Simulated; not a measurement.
`OB[SiH3]` + `CSCS` → `CSCS[SiH3]` + `BO`  (cleavage of the Si–B bond)

Isolated molecules relaxed with PBE0-D4/def2-TZVP; ΔE leaves out vibrations. CCSD(T)/CBS is the MP2 limit (def2-TZVPP, def2-QZVPP) plus CCSD(T) − MP2 in def2-TZVPP, frozen cores. This one scheme is used for every species. DFT in def2-TZVPP. HSE06 is defined as in plane-wave codes. One conformer a species, not always the lowest.

CCSD(T)/CBS gives -19.8 kcal/mol.

Question: Another level gave -18.7 kcal/mol. Which?
A. HSE06/def2-TZVPP
B. PBE/def2-TZVPP
C. revPBE-D4/def2-TZVPP
D. ωB97M-V/def2-TZVPP

Answer: C. revPBE-D4 -18.7, HSE06 -17.2, ωB97M-V -19.9, PBE -16.0 kcal/mol.

Question: What do rigid-rotor, harmonic-oscillator terms from PBE0-D4/def2-TZVP frequencies (298.15 K, 1 bar) make of the CCSD(T)/CBS value? (Best estimate.)

Answer: The calculation gave: ΔZPE = +0.8 kcal/mol, ΔH = -18.9 kcal/mol, ΔS = -16 J/(mol·K), ΔG = -17.8 kcal/mol.

Largest T1 diagnostic among the species: 0.014.

From BLYP to BHLYP (50 % exact exchange), in def2-TZVPP and without D4, ΔE moves by −2.5 kcal/mol. The D4 term adds −2.8 kcal/mol with B3LYP and −1.5 kcal/mol with PBE0; it sums over pairs of atoms, weighted by their polarisabilities, and B3LYP, whose exchange is more repulsive, gets the larger term.

B3LYP here is the variant with VWN-RPA as its local correlation; programs differ in this.

CCSD(T)/CBS has its own doubt, a few kJ/mol and more with outer-core shells, so smaller differences from it don't rank the levels.

Wall-clock times of runs on species here (5 to 13 atoms): revPBE-D4/def2-TZVPP single point (4 runs), 0.55 to 3.5 s each on 2 to 4 threads; B97M-V/def2-TZVPP single point (4 runs), 2.5 to 16 s each on 2 to 4 threads; CCSD(T)/def2-QZVPP single point, 37 s on 2 threads; PBE0-D4/def2-TZVP vibrational analysis (4 runs), 13 s to 3.7 min each on 2 to 4 threads. The processor was Arm Neoverse V1 (where recorded). Some hosts were shared, so the times are rough. The program was a development build.
